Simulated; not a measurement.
Someone proposes this structure and relaxes it. [SiH2]+, start shape: bent 150.

```xyz
3

Si     0.0000     0.0000    -0.2393
H      1.3397     0.0000     0.1197
H     -1.3397     0.0000     0.1197
```
Charge +1, spin multiplicity 2.

Task: Describe the outcome of relaxing it with frozen-core MP2/def2-TZVP, unrestricted.

Result: After 6 energy evaluations the energy has fallen by 0.57 eV and the intended bonds are there, in a shape that is bent, 120°. The end point (C2v): minimum.

Final geometry:
```xyz
3

Si     0.0000     0.0000    -0.4909
H      1.2781     0.0000     0.2455
H     -1.2781     0.0000     0.2455
```

At the end point <S²> of the reference = 0.76. Bonds are judged by distance (1.2 times the sum of covalent radii, 1.32 for bridging hydrogen, 1.5 where pieces are held stiffly; atoms across a flat four-ring of two O, N, S or halogen bridges, and doubly bridged s-block atoms, are not joined).
